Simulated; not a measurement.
The tantalum ion Ta3+, configuration [Kr] 4d10 4f14 5s1.5 5p6 5d2 5f0.5 (fractional occupations, a model configuration). Method: scalar-relativistic Kohn-Sham, PBE, spin-unpolarised, spherical densities, finite nucleus; Fermi nuclear charge, rms radius 5.3507 fm; computed with a radial shooting solver on a logarithmic mesh with Libxc functionals.

Unscreened Slater integrals over Kohn-Sham orbitals (cm^-1). Empty in this configuration: 6s.

integral    value
F0(5f,5f)   46468
F2(5f,5f)   24713
F4(5f,5f)   16231
F6(5f,5f)   11911
F0(5f,5d)   58250
F2(5f,5d)   17525
F4(5f,5d)  8919.2
G1(5f,5d)   13481
G3(5f,5d)  8124.7
G5(5f,5d)  5693.9
F0(5f,4f)   60726
F2(5f,4f)  4442.5
F4(5f,4f)  1415.3
F6(5f,4f)  830.64
G0(5f,4f)  1321.8
G2(5f,4f)  1263.9
G4(5f,4f)  896.85
G6(5f,4f)  671.89
F0(5f,5p)   59446
F2(5f,5p)   11147
G2(5f,5p)  3227.6
G4(5f,5p)  2204.7
F0(5f,6s)   55234
G3(5f,6s)   16827
F0(5d,5d)  111850
F2(5d,5d)   58730
F4(5d,5d)   38940
F0(5d,4f)  143230
F2(5d,4f)   34374
F4(5d,4f)   16407
G1(5d,4f)   14010
G3(5d,4f)   12008
G5(5d,4f)  9307.2
F0(5d,5p)  128060
F2(5d,5p)   62884
G1(5d,5p)   74527
G3(5d,5p)   46117
F0(5d,6s)   86069
G2(5d,6s)   23443
F0(4f,4f)  320470
F2(4f,4f)  153720
F4(4f,4f)   96723
F6(4f,4f)   69666
F0(4f,5p)  190240
F2(4f,5p)   61860
G2(4f,5p)   28452
G4(4f,5p)   22706
F0(4f,6s)   98103
G3(4f,6s)  3784.0
F0(5p,5p)  156340
F2(5p,5p)   84524
F0(5p,6s)   91674
G1(5p,6s)  8334.9
F0(6s,6s)   75104

Derived for the open shells (J is the average intra-shell exchange parameter used in DFT+U). 5d: Racah B = F2/49 - 5 F4/441 = 757.1 cm^-1, C = 35 F4/441 = 3090 cm^-1, C/B = 4.08, F4/F2 = 0.663, J = (F2 + F4)/14 = 6976 cm^-1. 5f: F4/F2 = 0.657, F6/F2 = 0.482, J = (286 F2 + 195 F4 + 250 F6)/6435 = 2053 cm^-1.

Cost: the calculation behind this needed 0.17 s of wall time on one thread (processor not recorded).
